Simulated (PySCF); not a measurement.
## Orbital levels and atomic charges

System: C12H36Ge9Si9 (flake SiGe sheet).

Cartesian coordinates (Å):
```
  1 Ge   -0.068    0.347   -3.055
  2 Si   -1.651    1.436   -1.659
  3 Ge   -3.826    0.872   -2.389
  4 Si   -3.686   -1.417   -1.462
  5 Ge   -1.816   -2.575   -0.353
  6 Si    0.107   -1.428   -1.318
  7 Ge    4.207    0.868   -2.447
  8 Si    1.914    1.543   -2.411
  9 Ge    1.957   -1.708    0.274
 10 Si    3.765   -1.275   -1.323
 11 Ge    6.694    0.868    1.111
 12 Si    4.931    1.718   -0.339
 13 Ge    5.683   -2.694   -1.730
 14 Si    6.957   -1.065   -0.400
 15 Si   -5.053    1.774   -0.544
 16 Ge   -6.711    0.994    1.058
 17 Si   -7.021   -0.991   -0.368
 18 Ge   -5.780   -2.615   -1.717
 19 C    -1.239    2.780   -0.346
 20 H    -0.279    2.604    0.133
 21 H    -1.991    2.832    0.437
 22 H    -1.194    3.755   -0.824
 23 C    -1.726   -1.078    1.045
 24 H    -0.800   -1.166    1.611
 25 H    -2.530   -1.175    1.770
 26 H    -1.771   -0.058    0.645
 27 C     1.665    3.446   -2.477
 28 H     0.768    3.717   -3.028
 29 H     2.510    3.921   -2.967
 30 H     1.583    3.866   -1.479
 31 C     1.786    0.269    0.795
 32 H     1.723    0.971   -0.044
 33 H     2.634    0.574    1.405
 34 H     0.900    0.420    1.410
 35 C     5.346   -0.310    2.120
 36 H     4.776    0.284    2.832
 37 H     5.880   -1.060    2.702
 38 H     4.631   -0.845    1.489
 39 C     4.195    3.383    0.277
 40 H     4.777    3.798    1.097
 41 H     3.176    3.256    0.631
 42 H     4.182    4.115   -0.524
 43 C     5.345   -3.804   -0.037
 44 H     4.874   -3.256    0.777
 45 H     6.266   -4.238    0.346
 46 H     4.687   -4.635   -0.284
 47 C     8.611   -1.905    0.093
 48 H     8.643   -2.949   -0.209
 49 H     8.767   -1.861    1.168
 50 H     9.444   -1.396   -0.384
 51 C    -4.834    3.682   -0.498
 52 H    -4.653    4.043    0.511
 53 H    -5.754    4.142   -0.848
 54 H    -4.027    4.036   -1.134
 55 C    -5.267   -0.138    1.983
 56 H    -4.646   -0.727    1.305
 57 H    -5.736   -0.834    2.678
 58 H    -4.600    0.487    2.576
 59 C    -8.601   -1.870    0.279
 60 H    -8.649   -1.835    1.365
 61 H    -8.642   -2.913   -0.024
 62 H    -9.490   -1.377   -0.107
 63 C    -5.397   -3.724   -0.034
 64 H    -4.620   -4.451   -0.264
 65 H    -6.272   -4.284    0.290
 66 H    -5.050   -3.142    0.818
```

Method: PBE/def2-SVP, gas phase, PySCF, fitting set def2-universal-JFIT, grid level 1.

The gap is small, so a closed-shell solution may not be the true ground state; the numbers describe that solution. Spin-orbit coupling is left out, which matters for the heavier atoms here.

(1) Give the orbital energies near the gap.

(2) Give the partial charges of the non-hydrogen atoms.

## Answers

(1) 
```csv
orbital,eV
HOMO-4,-4.93
HOMO-3,-4.89
HOMO-2,-4.71
HOMO-1,-4.63
HOMO,-4.50
LUMO,-3.90
LUMO+1,-3.61
LUMO+2,-3.53
LUMO+3,-3.34
```

(2) 
```csv
atom,Mulliken,IAO,Hirshfeld
Ge1,0.07,-0.22,-0.08
Si2,-0.03,0.41,0.18
Ge3,0.05,-0.22,-0.09
Si4,-0.13,0.14,0.08
Ge5,0.10,-0.05,-0.03
Si6,-0.04,0.23,0.12
Ge7,0.02,-0.25,-0.10
Si8,0.02,0.41,0.19
Ge9,0.07,-0.07,-0.02
Si10,-0.13,0.16,0.07
Ge11,0.05,-0.10,-0.05
Si12,0.03,0.44,0.21
Ge13,0.11,-0.02,-0.02
Si14,0.09,0.48,0.25
Si15,0.07,0.44,0.21
Ge16,0.02,-0.11,-0.06
Si17,0.10,0.48,0.24
Ge18,0.11,-0.02,-0.01
C19,-0.21,-0.67,-0.18
C23,-0.26,-0.59,-0.19
C27,-0.22,-0.67,-0.19
C31,-0.23,-0.59,-0.20
C35,-0.26,-0.59,-0.18
C39,-0.22,-0.67,-0.19
C43,-0.24,-0.60,-0.19
C47,-0.23,-0.67,-0.19
C51,-0.22,-0.67,-0.19
C55,-0.28,-0.59,-0.18
C59,-0.23,-0.67,-0.19
C63,-0.25,-0.60,-0.18
```

Cost: the TDDFT PBE/def2-SVP run behind this (66 atoms in its input) took 97 s of wall time on 4 threads of Arm Neoverse V2, with a peak memory of 3 GiB. The host was shared with other jobs, which can slow a run.
